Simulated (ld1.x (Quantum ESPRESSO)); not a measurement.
## Building the TM potential for Tb (Z = 65) (Wu–Cohen, scalar-relativistic).

```
Element                 : terbium
Generator               : ld1.x (Quantum ESPRESSO) 7.5
Type                    : norm-conserving Troullier–Martins (Kleinman–Bylander form)
Functional              : Wu–Cohen
Relativity              : scalar-relativistic
Frozen core             : [Kr] 4d10 5s2
Valence charge          : 17
Reference configuration : 4f8 5p6 5d0 6s0 6p0 (charge +3)
Partial waves           : 6s (bound, empty): rc 2.40 bohr; 5p (bound): rc 2.30 bohr; 5d (bound, empty): rc 3.15 bohr; 4f (bound): rc 0.85 bohr
Local potential         : all-electron potential smoothed inside 2.60 bohr (lloc = -1)
Core correction         : Bessel-smoothed model core, default radius (core density twice the valence density)
```

All-electron outer shells of the reference configuration (Wu–Cohen, scalar-relativistic, ld1.x):

| shell | level (eV) | outermost node (bohr) | outermost maximum (bohr) |
| --- | --- | --- | --- |
| 4d | -179.15 | 0.26 | 0.55 |
| 5s | -76.55 | 0.64 | 1.16 |
| 5p | -52.79 | 0.69 | 1.32 |
| 4f | -34.28 | – | 0.55 |
| 5d | -24.75 | 0.77 | 1.78 |
| 6s | -22.66 | 1.53 | 2.86 |
| 6p | -17.18 | 1.78 | 3.36 |

Calculated quality:

```json
{"Cutoffs needed": "over 300 Ry and over 300 Ry (the cutoffs (Ry, on a coarse ladder) from which the occupation-weighted sum of valence levels, in a spherical-Bessel basis at the reference potential, stays within 10 and 1 mRy of its value at 400 Ry)", "Ghost test": "ghost state, extra bound levels that the all-electron valence spectrum of the same l lacks: s at -51.8 eV; a true bound ghost makes a file unfit for plane-wave use (spherical-Bessel basis up to 400 Ry, 20 bohr box)", "Configuration tests": "6 of 7 tests not solved or not reliable; not counted: 4f10 5p6 5d0 6s0 6p0 (solver errors, printed error -1.1 eV)"}
```

Generation and tests took about 2.4 s on one core of a shared server CPU.
